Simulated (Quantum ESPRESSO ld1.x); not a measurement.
Problem. The mean radii <r> (bohr) of the occupied orbitals of an atom or ion are listed with their occupations. All-electron calculation, Dirac Kohn-Sham, PBEsol, spin-unpolarised, spherical densities, point nucleus. Program: ld1.x of Quantum ESPRESSO 7.5.

orbital  occ.      <r>
1s1/2       2  0.01196
2s1/2       2  0.04876
2p1/2       2  0.03894
2p3/2       4  0.04995
3s1/2       1   0.1201

Name the element and its charge. Open shells, if any, are shared by 2j + 1.

Solution. Z = 100, fermium, charge +89: Fm89+ in [Ne] 3s1. The 1s radius gives Z: for a bare nucleus <r> = (2 gamma + 1)/(2Z) with gamma = sqrt(1 - (Z/c)^2), 0.01184 bohr for Z = 100, and screening makes it slightly larger (0.01196 here). The occupations add up to 11, and the charge is Z minus that.

Cost: the calculation behind this took 0.56 s (wall time) on one thread (processor not recorded).
